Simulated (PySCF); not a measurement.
Choosing a molecule for a target property.

All species are isolated and taken at one optimised geometry, non-relativistic unless stated. Electronic properties by PySCF.

The conformers computed, where there is a choice (atom-mapped SMILES and torsion angles):
- `[CH2:1]=[CH:2][S@:3](=[O:4])[CH2:5][CH:6]([F:7])[F:8]`: C1–C2–S3–O4 -3°, C2–S3–C5–C6 168°, S3–C5–C6–F7 -172°
- `[CH2:1]=[P:2]1([N:3]([CH3:4])[CH3:5])[CH:6]=[CH:7]1`: C1–P2–N3–C4 153°
- `[CH:1]#[C:2][C@@H:3]([SiH3:4])/[C:5]([F:6])=[CH:7]\[F:8]`: C2–C3–C5–F6 -52°

The conformers of `C=PN1CCCC1` aren't listed.

Task: Wanted: smallest rotational constant above 1.3 GHz (GFN2-xTB) and static isotropic polarisability below 90 au (B3LYP/def2-SVPD), at GFN2-xTB geometries. Which candidate meets both?
A. `C=P1(N(C)C)C=C1`
B. `C(=C(\F)[C@H]([SiH3])C#C)/F`
C. `C[P@@H+]1C[C@@H]1[SiH3]`
D. `C=C[S@](=O)CC(F)F`

Result: C. Computed values:
```
                    species  smallest rotational constant  static isotropic polarisability
          C=C[S@](=O)CC(F)F                     0.846 GHz                          76.8 au
C(=C(\F)[C@H]([SiH3])C#C)/F                     1.030 GHz                          87.7 au
            C=P1(N(C)C)C=C1                     1.475 GHz                          96.2 au
    C[P@@H+]1C[C@@H]1[SiH3]                     1.627 GHz                          78.5 au
```

Task: Wanted: lowest singlet excitation between 5.5 eV and 6.5 eV (TDDFT B3LYP/def2-SVPD) and HOMO energy below -6 eV (B3LYP/def2-SVPD), at GFN2-xTB geometries. Which candidate meets both?
A. `C=P1(N(C)C)C=C1`
B. `C#C[C@@H]([SiH3])/C(F)=C\F`
C. `C=C[S@](=O)CC(F)F`
D. `C=PN1CCCC1`
E. `C[P@@H+]1C[C@@H]1[SiH3]`

Result: B. Computed values:
| species | lowest singlet excitation | HOMO energy |
| --- | --- | --- |
| C=P1(N(C)C)C=C1 | 3.25 eV | -5.04 eV |
| C=PN1CCCC1 | 4.65 eV | -5.71 eV |
| C=C[S@](=O)CC(F)F | 5.05 eV | -7.17 eV |
| C#C[C@@H]([SiH3])/C(F)=C\F | 6.04 eV | -7.06 eV |
| C[P@@H+]1C[C@@H]1[SiH3] | 6.96 eV | -13.12 eV |

Task: Wanted: electronic spatial extent ⟨r²⟩ about the centre of nuclear charge between 1000 bohr² and 1300 bohr² (B3LYP/def2-SVPD) and HOMO–LUMO gap above 5 eV (B3LYP/def2-SVPD), at GFN2-xTB geometries. Which candidate meets both?
A. `C(=C(\F)[C@H]([SiH3])C#C)/F`
B. `C=P1(N(C)C)C=C1`
C. `C=C[S@](=O)CC(F)F`
D. `C[P@@H+]1C[C@@H]1[SiH3]`

Result: A. Computed values:
```csv
species,electronic spatial extent ⟨r²⟩ about the centre of nuclear charge,HOMO–LUMO gap
C[P@@H+]1C[C@@H]1[SiH3],794 bohr²,7.79 eV
C=P1(N(C)C)C=C1,914 bohr²,4.15 eV
C(=C(\F)[C@H]([SiH3])C#C)/F,1232 bohr²,6.68 eV
C=C[S@](=O)CC(F)F,1334 bohr²,5.96 eV
```

Run times: 5 timed runs behind this (TDDFT B3LYP/def2-SVPD; inputs of 14 to 17 atoms) needed 19 to 99 s of wall time each (median 54 s), on one thread of Arm Neoverse N1 or Arm Neoverse V1 (where recorded). Some hosts were shared, so the times are rough.
